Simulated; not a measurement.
Ni, triplet; B3LYP/def2-TZVP.

This input is right and runs as meant.

The input:
Input:
```yaml
crystal:
  periodic: [false, false, false]
  atoms:
    - {symbol: Ni, position_ang: [0.00000000, 0.00000000, 0.00000000]}
basis:
  gaussian:
    orbitals: def2-TZVP
hamiltonian:
  xc: b3lyp
magnetization: {spin_polarized: true, initial_magnetization: 2}
```

It converges to -1508.32767 Eh.

Edit:
Input:
```diff
   gaussian:
-    orbitals: def2-TZVP
+    orbital: def2-TZVP
 hamiltonian:
```

Q: What does the program do after this edit?

A: A key is misspelt. The program stops before any SCF cycle: `Error: YAML parse error: error: line 7 column 5: unknown field 'orbital', expected one of orbitals, fitting, final_grid, nuclear_model, ghost_atoms, point_charges, symmetry_tolerance_ang, pivot_positions_ang, initial_orbitals, maximum_overlap, occupation`.

Edit:
```diff
   xc: b3lyp
+total_charge: 1
 magnetization: {spin_polarized: true, initial_magnetization: 2}
```

Q: What does the program do after this edit?

A: The charge was typed as 1. The program stops before any SCF cycle: `Error: a molecule whose nuclei and cores have a total charge of 28 cannot have a net charge of 1 together with 2 unpaired electrons`.

Edit:
```diff
 magnetization: {spin_polarized: true, initial_magnetization: 2}
+accuracy: tight
```

Q: Predict the outcome of the edited job.

A: accuracy has a value that isn't offered. The program stops before any SCF cycle: `Error: YAML parse error: error: line 11 column 1: unknown variant 'tight', expected one of low, medium, high`.
